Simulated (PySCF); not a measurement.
**Ionisation energy of Fm⁷⁸⁺ by level of theory**

Fm⁷⁸⁺ [Ar] 3d4 (5D) → Fm⁷⁹⁺ [Ar] 3d3 (4F), as a difference of total energies. Calculation: PySCF 2.14, in an even-tempered Gaussian basis (16 s from 28 bohr⁻², ratio 2.5; 13 p from 37 bohr⁻², ratio 2.5; 7 d from 37 bohr⁻², ratio 2.5; 4 f from 130 bohr⁻², ratio 2.7; 3 g from 200 bohr⁻², ratio 2.7); scalar relativity by spin-free X2C-1e. Correlated levels: outer shells: [Ne] frozen; virtual orbitals above 40 to 60 times the deepest correlated orbital energy dropped. The calculations carry no spin-orbit coupling.

| method | ionisation energy (eV) |
| --- | --- |
| UHF | 10508.2 |
| LDA | 10504.7 |
| PBE | 10503.6 |
| PBE0 | 10505.3 |
| r2SCAN | 10503.8 |
| TPSSh | 10502.3 |
| r2SCAN0 | 10505.4 |
| MP2 (outer shells) | 10508.6 |
| SCS-MP2 (outer shells) | 10508.1 |

Spin-orbit coupling is strong in these open shells (close to jj coupling). The scalar numbers leave it out and a first-order estimate fails, so it can dominate the gap to the real levels.

Breit and QED terms and the two-electron picture change are absent.

For comparison: 10660 ± 120 eV (theoretical estimate listed by NIST; NIST Atomic Spectra Database, ionization energies).
